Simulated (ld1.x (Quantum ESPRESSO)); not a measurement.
Fm (Z = 100): TM pseudisation with PBE, scalar-relativistic reference atom.

Fm (Z = 100), norm-conserving Troullier–Martins (Kleinman–Bylander form), made with ld1.x (Quantum ESPRESSO) 7.5 (PBE, scalar-relativistic). Core [Xe] 4f14 5d10, reference 5f12 6s2 6p6 6d0 7s2 7p0. Waves: 6s (bound): rc 2.15 bohr; 6d (bound, empty): rc 3.40 bohr; 5f (bound): rc 0.85 bohr; 6p (bound): rc 1.65 bohr. Local part: the p channel. Core correction: none.

Occupied shells without a wave of their own: 7s. They enter only through the test configuration that unscreens the potential.

All-electron outer shells of the reference configuration (PBE, scalar-relativistic, ld1.x):

| shell | level (eV) | outermost node (bohr) | outermost maximum (bohr) |
| --- | --- | --- | --- |
| 5p | -282.10 | 0.36 | 0.61 |
| 5d | -136.49 | 0.37 | 0.68 |
| 6s | -60.07 | 0.66 | 1.14 |
| 6p | -24.90 | 0.76 | 1.39 |
| 5f | -4.97 | 0.37 | 0.82 |
| 7s | -4.05 | 1.50 | 3.18 |
| 7p | -0.83 | 2.00 | 5.05 |
| 6d | -0.50 | 0.91 | 2.45 |

**Question.** Does the generator finish with these settings?

**Answer.** No. ld1.x (Quantum ESPRESSO) 7.5 stopped with "run_pseudo: Errors in PS-KS equation": the pseudo-atom solver did not find the valence states with the expected number of nodes, which is the usual sign of a ghost state. Before that it printed "Warning: n=1, l=0 expected 0 nodes, found 1".

The run behind this lasted 1.1 s of wall time on one thread (processor not recorded).
